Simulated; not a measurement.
`Cl[SiH2][ZnH]` + `[AlH3]` → `[AlH2][SiH2][ZnH]` + HCl  (formal exchange of groups at the Si–Cl bond)

Isolated molecules relaxed with PBE0-D4/def2-TZVP; ΔE leaves out vibrations. CCSD(T)/CBS is the MP2 limit (def2-TZVPP, def2-QZVPP) plus CCSD(T) − MP2 in def2-TZVPP, frozen cores. This one scheme is used for every species. DFT in def2-TZVPP. B3LYP here is the variant with VWN-RPA as its local correlation; programs differ in this. HSE06 is defined as in plane-wave codes. Scalar relativity is left out up to krypton.

| level | ΔE (kJ/mol) | difference from CCSD(T)/CBS |
| --- | --- | --- |
| LDA (SPW92) | 45.0 | -19.8 |
| PBE-D4 | 49.0 | -15.8 |
| revPBE-D4 | 52.6 | -12.2 |
| BLYP-D4 | 65.1 | 0.3 |
| r2SCAN-D4 | 60.4 | -4.4 |
| B97M-V | 70.2 | 5.4 |
| PBE0-D4 | 54.7 | -10.1 |
| B3LYP-D4 | 68.1 | 3.3 |
| r2SCANh-D4 | 61.5 | -3.3 |
| r2SCAN0-D4 | 63.1 | -1.7 |
| HSE06-D4 | 54.4 | -10.4 |
| BHLYP-D4 | 75.3 | 10.5 |
| CAM-B3LYP-D4 | 73.0 | 8.2 |
| ωB97X-V | 70.2 | 5.4 |
| ωB97M-V | 74.3 | 9.5 |
| B2PLYP | 70.2 | 5.4 |
| PBE-QIDH | 63.3 | -1.5 |
| PBE | 49.4 | -15.4 |
| revPBE | 50.9 | -13.9 |
| BLYP | 65.1 | 0.3 |
| r2SCAN | 60.7 | -4.1 |
| PBE0 | 55.2 | -9.6 |
| B3LYP | 68.7 | 3.9 |
| r2SCANh | 61.8 | -3.0 |
| r2SCAN0 | 63.5 | -1.3 |
| HSE06 | 55.0 | -9.8 |
| BHLYP | 76.9 | 12.1 |
| CAM-B3LYP | 73.7 | 8.9 |
| LC-ωPBE | 64.8 | 0.0 |
| RPA@PBE/def2-TZVPP | 61.8 | -3.0 |
| MP2/def2-SVP | 61.7 | -3.1 |
| CCSD/def2-SVP | 56.8 | -8.0 |
| CCSD(T)/def2-SVP | 54.4 | -10.4 |
| HF/def2-TZVPP | 89.5 | 24.7 |
| MP2/def2-TZVPP | 70.2 | 5.4 |
| SCS-MP2/def2-TZVPP | 74.3 | 9.5 |
| CCSD/def2-TZVPP | 63.8 | -1.0 |
| HF/def2-QZVPP | 90.5 | 25.7 |
| SCS-MP2/def2-QZVPP | 77.2 | 12.4 |
| CCSD/CBS(def2) | 68.4 | 3.6 |
| CCSD(T)/CBS | 64.8 | 0 |

Largest T1 diagnostic among the species: 0.015.

From BLYP to BHLYP (50 % exact exchange), in def2-TZVPP and without D4, ΔE moves by +11.8 kJ/mol. In def2-TZVPP, CCSD(T) changes the Hartree–Fock value by −29.3 kJ/mol (the triples alone add −3.6 kJ/mol) and MP2 by −19.3 kJ/mol.

Wall times of runs on species here (2 to 8 atoms): CCSD(T)/def2-SVP single point (2 runs), 0.1 to 0.15 s each on 2 threads; revPBE-D4/def2-TZVPP single point (4 runs), 0.2 to 1.9 s each on 2 to 4 threads; CAM-B3LYP-D4/def2-TZVPP single point (4 runs), 0.25 to 3.8 s each on 2 to 4 threads; r2SCANh-D4/def2-TZVPP single point (4 runs), 0.6 to 4.8 s each on 2 to 4 threads; B97M-V/def2-TZVPP single point (4 runs), 0.7 to 7 s each on 2 to 4 threads; PBE0-D4/def2-TZVP vibrational analysis (4 runs), 1.5 to 93 s each on 2 to 4 threads. They ran on AMD EPYC 7B13 or virtual AMD Turin (where recorded). Some hosts were shared, so the times are rough. The program was a development build.
